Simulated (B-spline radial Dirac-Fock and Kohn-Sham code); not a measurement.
## X-ray form factors of radon in several charge states

Calculated with a radial finite-basis atomic code, using Dirac-Fock orbitals of the configuration average with a finite nucleus.

Configurations: Rn [Xe] 4f14 5d10 6s2 6p6; Rn⁴⁺ [Xe] 4f14 5d10 6s2 6p2; Rn⁵⁺ [Xe] 4f14 5d10 6s2 6p1; Rn⁸⁺ [Xe] 4f14 5d10; Rn⁹⁺ [Xe] 4f14 5d9; Rn¹⁰⁺ [Xe] 4f14 5d8. The first column is f₀ of Rn, the others are differences from it.

| s (Å⁻¹) | Rn | Δ Rn⁴⁺ | Δ Rn⁵⁺ | Δ Rn⁸⁺ | Δ Rn⁹⁺ | Δ Rn¹⁰⁺ |
| --- | --- | --- | --- | --- | --- | --- |
| 0 | 86.000 | -4.000 | -5.000 | -8.000 | -9.000 | -10.000 |
| 0.1 | 81.168 | -2.090 | -2.738 | -4.952 | -5.832 | -6.721 |
| 0.2 | 72.257 | -0.009 | -0.110 | -0.846 | -1.436 | -2.049 |
| 0.3 | 64.331 | +0.303 | +0.400 | +0.563 | +0.289 | -0.013 |
| 0.4 | 57.630 | +0.077 | +0.128 | +0.416 | +0.371 | +0.305 |
| 0.5 | 51.765 | -0.053 | -0.065 | +0.033 | +0.096 | +0.151 |
| 0.7 | 42.279 | -0.032 | -0.049 | -0.152 | -0.094 | -0.030 |
| 0.9 | 35.275 | +0.014 | +0.019 | 0.000 | -0.002 | +0.001 |
| 1.1 | 29.785 | +0.013 | +0.020 | +0.055 | +0.035 | +0.014 |
| 1.4 | 23.376 | -0.002 | -0.003 | +0.009 | 0.000 | -0.011 |
